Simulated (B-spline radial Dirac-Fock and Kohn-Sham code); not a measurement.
Level of theory: ΔSCF Dirac-Fock with Breit, self-energy and vacuum polarisation, finite nucleus, configuration average; a B-spline atomic structure program. Free neutral atoms.

Question: Order these X-ray lines by photon energy, lowest first.
A. Sn Lγ1
B. Ti Kβ3
C. Ba Lη
D. Pa Mγ
E. Ce Lβ1
F. K Kα1

Answer: F (3313.7 eV), D (3469.0 eV), A (4133.2 eV), C (4329.0 eV), B (4930.7 eV), E (5262.2 eV).

Question: Order these X-ray lines by photon energy, lowest first.
A. Cm Lℓ
B. Es Lα2
C. Zr Kβ3
D. U Lα1
E. Pt Lβ6
F. Rn Lγ1

Answer: E (10832.4 eV), A (12624.3 eV), D (13612.8 eV), B (15763.8 eV), F (16765.1 eV), C (17649.5 eV).

Question: Order these X-ray lines by photon energy, lowest first.
A. Sr Lβ1
B. As Lα2
C. Lr Mζ1
D. Ag Lβ1
E. Pd Lβ15
F. Rh Lγ3

Answer: B (1283.2 eV), A (1873.8 eV), D (3152.1 eV), E (3172.8 eV), C (3353.4 eV), F (3368.5 eV).

Values without a named source are computed, but for edge energies of neutral atoms, which are taken from tables.
